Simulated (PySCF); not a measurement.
Finite-field polarisability of Sb- (antimony, charge -1)

[Kr] 4d10 5s2 5p4, high-spin 3P determinant. All numbers are calculated (PySCF 2.14, the spin-free X2C one-electron Hamiltonian (Gaussian nucleus), in aug-cc-pVTZ-DK3). Frozen: [Kr] 4d10. Energy changes in a uniform field (μhartree):

```json
{"axis": "x", "F (au)": "0.0015", "HF": "-101.772", "MP2": "-107.613", "CCSD": "-108.061", "CCSD(T)": "-109.799"}
{"axis": "x", "F (au)": "0.003", "HF": "-407.339", "MP2": "-430.732", "CCSD": "-432.548", "CCSD(T)": "-439.512"}
{"axis": "y", "F (au)": "0.0012", "HF": "-105.070", "MP2": "-110.766", "CCSD": "-111.278", "CCSD(T)": "-113.940"}
{"axis": "y", "F (au)": "0.0024", "HF": "-421.168", "MP2": "-443.059", "CCSD": "-445.638", "CCSD(T)": "-456.186"}
```

By symmetry the remaining axis equals x.

Problem. Derive α along x at CCSD(T) from the two fields.

Solution. With ΔE = −αF²/2 − γF⁴/24, α = −(16 ΔE(F) − ΔE(2F))/(6F²) = 97.58 bohr³.

Problem. And the mean polarisability at each level?

Solution. The components xx, yy, zz at CCSD(T) are 97.58, 158.2, 97.58, the third axis being equal by symmetry to one of the two computed. Means: HF 108.9, MP2 115.0, CCSD 115.5, CCSD(T) 117.8 bohr³.

The polarisability of an anion needs two sets of diffuse s and p functions; this basis lacks them, so these values show the method and not the converged property.
